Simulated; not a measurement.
Input (RI-MP2/aug-cc-pVQZ):
A basis named .json is the Basis Set Exchange file of that set.

Input:
```yaml
crystal:
  periodic: [false, false, false]
  atoms:
    - {symbol: B, position_ang: [-0.00000000, -0.00000000, -0.76882028]}
    - {symbol: N, position_ang: [0.00000000, 0.00000000, 0.54915734]}
basis:
  gaussian:
    orbitals: aug-cc-pVQZ
    fitting: {mean_field: def2-universal-jkfit, correlation: aug-cc-pVQZ-RIFIT.json}
magnetization: {spin_polarized: true, initial_magnetization: 2}
correlation: {method: mp2, electrons: outside_noble_gas}
```

End of the output:

```
integrals: 0.05 GiB planned
152 factors; integrals over basis functions are off by at most 9.7e-1 eV
336 factors; integrals over basis functions are off by at most 5.5e-1 eV
mean field: 0.25 GiB planned
mean field evaluation 1: about -2148.1553 eV, gradient 1.7e1 eV
mean field evaluation 2: about -2149.1612 eV, gradient 1.2e1 eV
mean field evaluation 4: about -2150.0486 eV, gradient 1.7e0 eV
mean field evaluation 8: about -2150.2452 eV, gradient 4.1e-1 eV
mean field evaluation 16: about -2150.2671 eV, gradient 9.3e-2 eV
mean field evaluation 32: about -2149.6989 eV, gradient 1.9e0 eV
mean field evaluation 64: about -2148.5257 eV, gradient 1.5e0 eV
mean field -2150.26716175 eV, -79.0208606908 hartree, gradient 6.9e-6 eV, S^2 2.046798; 11 other end points of the search recorded, 0 dependent functions left out
2 core orbitals not correlated
reference -2150.26716175 eV, -79.0208606908 hartree; 5, 3 occupied and 153, 155 virtual orbitals, 336 factors
second order -6.46553561 eV of doubles, -0.00000000 eV of singles
Total energy: -2156.73269736 eV, -79.2584647420 hartree
```
